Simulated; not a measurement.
No+, configuration [Rn] 5f13.5 6d0.5 7s1 (fractional occupations, a model configuration). All-electron calculation, Dirac Kohn-Sham, PBEsol, spin-unpolarised, spherical densities, finite nucleus; open shells are shared between the two j in proportion to 2j + 1; Fermi nuclear charge, rms radius 5.9 fm (estimated from 0.836 A^(1/3) + 0.57 fm). Program: a radial shooting solver on a logarithmic mesh with Libxc functionals. Some entries of the table are withheld. Estimate them.

orbital,occ.,eigenvalue (eV),<r> (bohr)
1s1/2,2,-149431.6,0.01163
2s1/2,2,-29076.84,0.04786
2p1/2,2,-28193.54,0.03805
2p3/2,4,-21710.86,0.04974
3s1/2,2,-7575.948,0.1254
3p1/2,2,-7159.326,0.1169
3p3/2,4,-5625.971,0.1378
3d3/2,4,-4970.234,0.1180
3d5/2,6,-4680.258,0.1240
4s1/2,2,-2044.114,0.2701
4p1/2,2,(1),0.2666
4p3/2,4,(2),0.3061
4d3/2,4,-1118.650,0.2992
4d5/2,6,-1044.968,0.3104
4f5/2,6,-637.2817,0.2921
4f7/2,8,-616.5685,0.2974
5s1/2,2,-479.2390,0.5462
5p1/2,2,-396.8482,0.5609
5p3/2,4,-285.9414,0.6436
5d3/2,4,-165.4527,0.7001
5d5/2,6,-149.1676,0.7282
6s1/2,2,-72.5787,(3)
6p1/2,2,-47.7510,1.338
6p3/2,4,-30.8199,1.628
5f5/2,5.78571,-16.5030,1.018
5f7/2,7.71429,-14.1098,1.058
7s1/2,1,-10.3263,3.328
6d3/2,0.2,-7.2557,2.741
6d5/2,0.3,-6.5294,2.961

Answer. 
(1) 4p1/2 eigenvalue (eV): -1847.943
(2) 4p3/2 eigenvalue (eV): -1427.914
(3) 6s1/2 <r> (bohr): 1.204

Cost: the run behind this took 0.24 s on one thread (processor not recorded).
